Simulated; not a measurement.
Reactions of CH8FNOSi2, SMILES `C[SiH](F)N[SiH2]O`.

Computed with an electronic-structure code on PBE0-D4/def2-TZVP structures; ΔE is electronic, products minus reactants. CCSD(T)/CBS is the MP2 limit (def2-TZVPP, def2-QZVPP) plus CCSD(T) − MP2 in def2-TZVPP, frozen cores. This one scheme is used for every species. No spin–orbit coupling; open shells (•) take unrestricted orbitals. For Se outer-core shells are correlated without core-valence functions, which leaves a few kJ/mol of doubt a bond. Scalar relativity is left out up to krypton. One conformer a species, not always the lowest.

| reaction | CCSD/CBS(def2) (kJ/mol) | HF/CBS(def2) (kJ/mol) | CCSD(T)/CBS(def2) (kJ/mol) |
| --- | --- | --- | --- |
| `C[SiH](F)N[SiH2]O` + silanol → `C[SiH](O)F` + `O[SiH2]N[SiH3]` | -2 | -5 | -1 |
| `C[SiH](F)N[SiH2]O` + `CC(O)(F)[SeH]` → `C[SiH](O)N[SiH2]O` + `CC(F)(F)[SeH]` | 60 | 57 | 60 |
| `C[SiH](F)N[SiH2]O` → `[NH][SiH2]O`• + `C[SiH]F`• | 519 | 394 | 529 |
| `C[SiH](F)N[SiH2]O` + `C#C[SiH2]CO` → `O[SiH2]N[SiH](O)F` + `C#C[SiH2]CC` | -173 | -183 | -171 |
| `C[SiH](F)N[SiH2]O` + `C[SiH2]BO` → `C[SiH2][SiH](C)F` + `OBN[SiH2]O` | -38 | -39 | -39 |
| `C[SiH](F)N[SiH2]O` + H₂O → `O[SiH2]N[SiH](O)F` + CH₄ | -112 | -133 | -110 |
| `C[SiH](F)N[SiH2]O` + `CNBO` → `OBN[SiH2]O` + `CN[SiH](C)F` | 26 | 25 | 26 |

Largest T1 diagnostic: 0.014, for `[NH][SiH2]O`•.

Wall times of runs on species here (3 to 15 atoms): PBE0-D4/def2-TZVPP single point (19 runs), 0.2 to 14 s each on 2 to 4 threads, plus one NVIDIA H100 GPU for 3 of the runs; PBE0-D4/def2-TZVP vibrational analysis (13 runs), 0.8 s to 3.5 min each on 2 to 4 threads. They ran on various AMD EPYC, Arm Neoverse and Intel Xeon processors (where recorded). Some hosts and some GPUs were shared, and the program was a development build.
